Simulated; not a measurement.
Reactions of C₂H₇GeN (`CC=[N][GeH3]`).

Gas-phase electronic energies from the program, PBE0-D4/def2-TZVP geometries. CCSD(T)/CBS is the MP2 limit (def2-TZVPP, def2-QZVPP) plus CCSD(T) − MP2 in def2-TZVPP, frozen cores. This one scheme is used for every species. Double bonds are as drawn, so ΔE can hold a change between cis and trans. Functionals use def2-TZVPP. For As, Ge outer-core shells are correlated without core-valence functions, which leaves a few kJ/mol of doubt a bond. Scalar relativity is left out up to krypton. One conformer a species, not always the lowest.

```json
{"reaction": "`C/C=[N]\\[GeH3]` + `BC([SiH3])Cl` → `B[CH](Cl)[GeH3]` + `C/C=N\\[SiH3]`", "r2SCAN-D4 (kJ/mol)": "-32", "PBE0-D4 (kJ/mol)": "-31", "CCSD(T)/CBS(def2) (kJ/mol)": "-32"}
{"reaction": "`C/C=[N]\\[GeH3]` + `F[SiH]([SiH3])S` → `F[SiH](S)[GeH3]` + `C/C=N\\[SiH3]`", "r2SCAN-D4 (kJ/mol)": "-55", "PBE0-D4 (kJ/mol)": "-53", "CCSD(T)/CBS(def2) (kJ/mol)": "-53"}
{"reaction": "`C/C=[N]\\[GeH3]` + `N[SiH3]` → `[SiH3][NH][GeH3]` + `CC=N`", "r2SCAN-D4 (kJ/mol)": "-14", "PBE0-D4 (kJ/mol)": "-16", "CCSD(T)/CBS(def2) (kJ/mol)": "-18"}
{"reaction": "`C/C=[N]\\[GeH3]` + `C[SiH](S)S` → `CS[SiH](C)S` + `C=[N][GeH3]`", "r2SCAN-D4 (kJ/mol)": "31", "PBE0-D4 (kJ/mol)": "30", "CCSD(T)/CBS(def2) (kJ/mol)": "28"}
{"reaction": "`C/C=[N]\\[GeH3]` + NH₃ → `[NH2][GeH3]` + `CC=N`", "r2SCAN-D4 (kJ/mol)": "-3", "PBE0-D4 (kJ/mol)": "-4", "CCSD(T)/CBS(def2) (kJ/mol)": "-3"}
{"reaction": "`C/C=[N]\\[GeH3]` + `F[SiH](F)S` → `F[SiH](F)[S][GeH3]` + `CC=N`", "r2SCAN-D4 (kJ/mol)": "-64", "PBE0-D4 (kJ/mol)": "-67", "CCSD(T)/CBS(def2) (kJ/mol)": "-62"}
{"reaction": "`C/C=[N]\\[GeH3]` + `CC(O)(O)F` → `COC(C)(O)F` + `C=[N][GeH3]`", "r2SCAN-D4 (kJ/mol)": "73", "PBE0-D4 (kJ/mol)": "74", "CCSD(T)/CBS(def2) (kJ/mol)": "70"}
{"reaction": "`C/C=[N]\\[GeH3]` + `O[AsH2]` → `O[AsH][GeH3]` + `CC=N`", "r2SCAN-D4 (kJ/mol)": "-45", "PBE0-D4 (kJ/mol)": "-49", "CCSD(T)/CBS(def2) (kJ/mol)": "-41"}
{"reaction": "`C/C=[N]\\[GeH3]` + `CCO` → `CC[O][GeH3]` + `CC=N`", "r2SCAN-D4 (kJ/mol)": "-32", "PBE0-D4 (kJ/mol)": "-29", "CCSD(T)/CBS(def2) (kJ/mol)": "-31"}
```

Largest T1 diagnostic: 0.013, for `F[SiH]([SiH3])S`.

Wall times of runs on species here (4 to 13 atoms): PBE0-D4/def2-TZVPP single point (22 runs), 0.46 to 7.5 s each on 2 to 4 threads, plus one NVIDIA H100 GPU for one of the runs; MP2/def2-QZVPP single point (20 runs), 2.9 to 49 s each on 2 to 4 threads, plus one NVIDIA H100 GPU for one of the runs; CCSD(T)/def2-QZVPP single point (2 runs), 10 to 49 s each on 2 to 4 threads; PBE0-D4/def2-TZVP vibrational analysis (16 runs), 7.5 s to 4.4 min each on 2 to 4 threads. They ran on various AMD EPYC, Arm Neoverse and Intel Xeon processors (where recorded). Some hosts and some GPUs were shared, and the program was a development build.
